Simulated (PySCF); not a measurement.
Substituent chemical shifts

Parent skeleton `[O:1]=[C:2]1[CH:3]=[CH:4][CH2:5][CH2:6]1`; one hydrogen on atom 6 is replaced by X. Hydrogens on one atom are averaged.

Level of theory: structure optimised with GFN2-xTB, shielding tensors at PBE0/pcSseg-1 (GIAO), in PySCF 2.14.0 with density-fitted response routines (non-relativistic Hamiltonian, a single conformation, in vacuum, averaged over atoms made equivalent by symmetry, fast rotation or ring inversion).

Shifts are taken against calculated references (same method and geometry level): ¹⁷O vs H2O; TMS for ¹³C and ¹H.

Parent (X = H): O1 627.6, C2 210.9, C3 142.4, C4 172.9, C5 32.6, C6 35.6, H(C3) 6.35, H(C4) 7.92, H(C5) 2.68 ppm. Effects are Δδ = δ(X) − δ(H), positive for deshielding.

Known members:
```csv
X,O1,C2,C3,C4,C5,C6,H(C3),H(C4),H(C5)
CF3,+15.9,-8.2,-0.8,+1.3,+2.6,+16.0,+0.06,+0.14,+0.31
```

Four more derivatives gave (Δδ, ppm):
```tsv
compound	O1	C2	C3	C4	C5	C6	H(C3)	H(C4)	H(C5)
1	+10.6	+2.4	-2.3	-0.5	+9.2	+43.6	-0.13	-0.03	+0.16
2	+6.6	-2.3	+2.5	+0.9	+5.0	+29.9	+0.15	+0.20	+0.40
3	+0.2	+4.3	-2.3	-0.3	+9.8	+37.4	-0.10	-0.01	+0.15
4	+12.9	-8.7	-0.3	+0.5	+7.8	+27.7	+0.03	+0.07	+0.39
```

Their substituents are CCl3, OCH3, OiPr, SOCH3. Which is which?

Answers

1: X = OCH3 (CO[C@@H]1CC=CC1=O); 2: X = SOCH3 (C[S@@](=O)[C@H]1CC=CC1=O); 3: X = OiPr (CC(C)O[C@@H]1CC=CC1=O); 4: X = CCl3 (O=C1C=CC[C@@H]1C(Cl)(Cl)Cl).

Unscaled 17O shifts of doubly bonded oxygen tend to come out too high, by tens of ppm or more. Experimental scales use liquid or dissolved standards, which lie at an offset from isolated H2O (liquid H2O: subtract about 36 ppm).

Run times: 6 timed runs behind this (PBE0/pcSseg-1 NMR shielding; inputs of 12 to 22 atoms) needed 17 to 48 s of wall time each (median 38 s), on one thread of various AMD EPYC and Arm Neoverse processors (where recorded). Some hosts were shared with other jobs.
